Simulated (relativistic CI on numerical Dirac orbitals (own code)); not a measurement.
## One change at a time: Ds⁸⁶⁺

Base calculation: Dirac-Coulomb-Breit CI, orbitals from a KLI potential per configuration, model QED, unscaled Slater integrals.

Configuration list (outside the closed core [Ne]): 3s²3p⁶3d⁶, 3s²3p⁵3d⁷, 3s²3p⁴3d⁸, 3s3p⁶3d⁷, 3p⁶3d⁸, 3s3p⁵3d⁸, 3s²3p⁶3d⁵4s, 3s²3p⁶3d⁵4p, 3s²3p⁴3d⁷4s, 3s²3p⁶3d⁵4d, 3s²3p⁵3d⁶4s, 3s²3p⁶3d⁵4f, 3s²3p⁴3d⁷4p, 3s²3p⁶3d⁴4s², 3s²3p⁵3d⁶4p, 3s²3p⁴3d⁷4d, 3s²3p⁶3d⁴4s4p, 3s3p⁵3d⁷4s, 3s²3p⁶3d⁵5s, 3s²3p⁵3d⁵4s², 3s²3p⁶3d⁵5p, 3s3p⁶3d⁶4s, 3s²3p⁶3d⁵5f, 3s3p⁶3d⁶4p, 3p⁶3d⁷4s, 3s3p⁶3d⁵4s², 3s²3p⁶3d⁵6s, 3p⁶3d⁷4p, 3p⁶3d⁶4s². Levels of other configurations are missing.

Variants: (1) valence Slater integrals scaled by 0.9; (2) QED terms removed. Shifts of the energy above 3s²3p⁶3d⁶ ³F4, in eV, for the lowest level and the first level of each name with at least 55 % of one term (blank where a level changes its place among those of its configuration and J or its character, or is not in the variant):

```csv
Level,Base,Δ(1),Δ(2)
3s²3p⁶3d⁶ ³F4,0.00,0.00,0.00
3s²3p⁶3d⁶ ³P0,52.06,-4.21,+0.01
3s²3p⁶3d⁶ ³H6,450.53,-0.64,-0.90
3s²3p⁶3d⁶ ³G5,452.51,-0.49,-0.90
3s²3p⁶3d⁶ ³F3,497.95,-4.29,-0.89
3s²3p⁶3d⁶ ³P1,499.15,-4.00,-0.89
3s²3p⁶3d⁶ ⁵D2,893.57,+1.68,-1.79
3s²3p⁶3d⁶ ⁵D0,897.78,+1.39,-1.78
3s²3p⁶3d⁶ ³H5,904.99,-0.34,-1.79
3s²3p⁶3d⁶ ¹I6,907.41,-1.03,-1.79
3s²3p⁵3d⁷ ³P°0,1017.18,+4.46,+4.58
3s²3p⁶3d⁶ ¹S0,1018.29,-10.34,-1.77
3s²3p⁵3d⁷ ³F°4,1044.03,+1.77,+4.58
3s²3p⁵3d⁷ ⁵G°5,1449.30,+5.18,+3.69
3s²3p⁵3d⁷ ³I°7,1475.64,+1.64,+3.70
3s²3p⁵3d⁷ ³H°6,1500.46,-0.66,+3.70
```

At this charge energies of transitions that change n are usually good to better than 1 %, and those within a shell (Δn = 0) to a few per cent.

Ionisation energy from the two ground configurations alone: base 12595.5 eV. The NIST ASD value (theoretical) is 12600 eV.

LS names give the leading component of a level, which can be under half, so a name can repeat, a term be missing and a line seem to break the LS rules.

Time and hardware: 3 timed runs behind this took 7.8 to 10 s of wall time each, on one thread (processor not recorded).
